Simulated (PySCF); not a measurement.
## U⁶⁶⁺ (uranium, charge +66): UHF calculation

Configuration: [Ar] 3d8, high-spin 3F determinant. Computed with PySCF 2.14 in an uncontracted even-tempered set (16 s from 20 bohr⁻², ratio 2.5; 10 p from 26 bohr⁻², ratio 2.5; 7 d from 26 bohr⁻², ratio 2.5; 4 f from 100 bohr⁻², ratio 2.7; 3 g from 150 bohr⁻², ratio 2.7), with no relativity, point nucleus.

```json
{
 "Total energy": "-21553.157103 hartree",
 "One-electron energy": "-24281.9175 hartree",
 "Hartree (Coulomb) energy": "2994.5566 hartree",
 "Exchange energy": "-265.7961 hartree",
 "Kinetic energy": "21557.56223 hartree",
 "⟨S²⟩": "2.0001",
 "⟨L²⟩": "12.001",
 "Sum of ⟨r⟩": "2.865 bohr",
 "Sum of ⟨r²⟩": "0.4359 bohr²"
}
```

| shell | electrons | mean orbital energy (eV) | spread (eV) | rms radius, mean of both spins (bohr) |
| --- | --- | --- | --- | --- |
| 1s α | 1 | -105568.4 | 0 | 0.0190 |
| 1s β | 1 | -105567.8 | 0 | 0.0190 |
| 2s α | 1 | -22031.4 | 0 | 0.0741 |
| 2s β | 1 | -22004.0 | 0 | 0.0741 |
| 2p α | 3 | -21462.1 | 0 | 0.0635 |
| 2p β | 3 | -21436.5 | 0 | 0.0635 |
| 3s α | 1 | -8484.4 | 0 | 0.177 |
| 3s β | 1 | -8461.4 | 0 | 0.177 |
| 3p α | 3 | -8226.2 | 0 | 0.168 |
| 3p β | 3 | -8195.0 | 0 | 0.168 |
| 3d α | 5 | -7777.1 | 10.021 | 0.145 |
| 3d β | 3 | -7758.5 | 0 | 0.145 |

A non-relativistic calculation at this Z misses sizeable relativistic shifts. Spin-orbit coupling is strong in this species (close to jj coupling), so the high-spin LS determinant is a model state, not a physical level.

Spin-orbit constants ζ (cm⁻¹) from the X2C one-electron operator on these orbitals (non-relativistic here): bare nucleus, nucleus screened by l(l+1)(2l+1)/3 electrons, and screened by the Breit-Pauli mean field of the electrons.

| shell | bare | screened nucleus | mean field |
| --- | --- | --- | --- |
| 2p | 11600000 | 11350000 | 11220000 |
| 3p | 2706000 | 2647000 | 2614000 |
| 3d | 627900 | 559600 | 554300 |

To first order the Landé constant is A = -277100 cm⁻¹, so the lowest level has J = 4 and lies 103 eV below the centre of the term. This holds in LS coupling only, and this species is close to jj coupling.
